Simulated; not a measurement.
C₂H₃BeF₃⁺, that is BeMe(CF3) with one electron fewer. Total charge 1; doublet. Geometry PBE0-D4/def2-SVP, that of the neutral singlet; atoms count from 1.

```xyz
9

Be   -0.060    0.036   -0.008
C    -1.307    1.111   -0.238
H    -2.211    0.830    0.332
H    -1.607    1.180   -1.298
H    -1.034    2.133    0.083
C     1.257   -1.076    0.230
F     1.677   -1.119    1.513
F     2.341   -0.749   -0.509
F     0.943   -2.346   -0.105
```

**Question.** Estimate the Mulliken populations from the PBE0/def2-TZVP orbitals of the program.

**Answer.** 
```json
{"atom": "Be1", "charge (e)": "0.41", "spin (α − β)": "0.22"}
{"atom": "C2", "charge (e)": "-0.34", "spin (α − β)": "0.32"}
{"atom": "H3", "charge (e)": "0.22", "spin (α − β)": "0.01"}
{"atom": "H4", "charge (e)": "0.22", "spin (α − β)": "0.01"}
{"atom": "H5", "charge (e)": "0.22", "spin (α − β)": "0.01"}
{"atom": "C6", "charge (e)": "0.45", "spin (α − β)": "0.16"}
{"atom": "F7", "charge (e)": "-0.06", "spin (α − β)": "0.10"}
{"atom": "F8", "charge (e)": "-0.06", "spin (α − β)": "0.10"}
{"atom": "F9", "charge (e)": "-0.06", "spin (α − β)": "0.10"}
```
Mulliken values and Mayer orders depend strongly on the basis.

**Question.** Where does the spin sit?

**Answer.** Summed by element: Be 0.22, C 0.47, H 0.02, F 0.29, of 1 unpaired in all. Largest on single atoms: C2 0.32, Be1 0.22, C6 0.16.

**Question.** And the Mayer bond orders between bonded heavy atoms (over 0.3)?

**Answer.** Be1–C2 0.94 (1.66 Å); Be1–C6 0.80 (1.74 Å); C6–F7 1.17 (1.35 Å); C6–F8 1.17 (1.35 Å); C6–F9 1.17 (1.35 Å).
